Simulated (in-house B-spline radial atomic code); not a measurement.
Ionisation energies along the 8-electron series, configuration 1s2 2s2 2p1/2(2) 2p3/2(2), as differences of self-consistent energies. Dirac energy differences include first-order Breit, QED and recoil terms. NIST's values go from ground level to ground level; the uncertainty of those that are theory runs from under 0.1 % in few-electron ions to several per cent in heavy many-electron ones. Computed with a radial B-spline atomic code at the basis-set limit: Dirac-Hartree-Fock, jj configuration that fills j = l - 1/2 first, finite nuclei.

A number in brackets counts the electrons of a j subshell.

| ion | configuration after | ionisation energy (eV) | IE/(q+1)² (eV) | -ε less Coulomb ΔSCF (eV) | Breit and QED recoil part (eV) | tabulated value (eV) | tabulated kind | computed minus tabulated (eV) |
| --- | --- | --- | --- | --- | --- | --- | --- | --- |
| Sg98+ | [He] 2s2 2p1/2(2) 2p3/2(1) | 35532.8 | 3.6254 | 2.0398 | -63.092 | 35600 | tabulated theory | -67 |
| Bh99+ | [He] 2s2 2p1/2(2) 2p3/2(1) | ? | ? | ? | ? | ? | tabulated theory | ? |
| Hs100+ | [He] 2s2 2p1/2(2) 2p3/2(1) | ? | ? | ? | ? | ? | tabulated theory | ? |
| Mt101+ | [He] 2s2 2p1/2(2) 2p3/2(1) | 37750.0 | 3.6284 | 2.0211 | -68.87 | 37800 | tabulated theory | -50 |
| Ds102+ | [He] 2s2 2p1/2(2) 2p3/2(1) | 38505.5 | 3.6295 | 2.0141 | -70.866 | 38500 | tabulated theory | 5 |

Fill in the row of Bh99+.

ionisation energy (eV): 36263.7; IE/(q+1)² (eV): 3.6264; -ε less Coulomb ΔSCF (eV): 2.034; Breit and QED recoil part (eV): -64.982; tabulated value (eV): 36300; computed minus tabulated (eV): -36.

Fill in the row of Hs100+.

ionisation energy (eV): 37002.7; IE/(q+1)² (eV): 3.6274; -ε less Coulomb ΔSCF (eV): 2.0277; Breit and QED recoil part (eV): -66.907; tabulated value (eV): 37000; computed minus tabulated (eV): 3.

Timing: 10 timed runs behind this took 0.12 to 0.19 s of wall time each (median 0.17 s), on one thread (processor not recorded).
